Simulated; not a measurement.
C5H9NO, SMILES CN1CCCC1=O.

Geometry: B3LYP-D3(BJ)/def2-SVP. The values are those of a single conformer.

Two levels are set side by side: PBE/def2-SVPD and CAM-B3LYP/def2-SVPD. Energy differences of separate SCF runs at the same geometry; the states with an electron removed or added have multiplicity 2 and 2. Differences are taken from unrounded values.

```
quantity                           CAM-B3LYP   PBE  PBE minus CAM-B3LYP
---------------------------------  ---------  ----  -------------------
vertical ionisation energy (eV)         9.05  8.71                -0.34
vertical singlet–triplet gap (eV)       5.23  5.00                -0.24
```
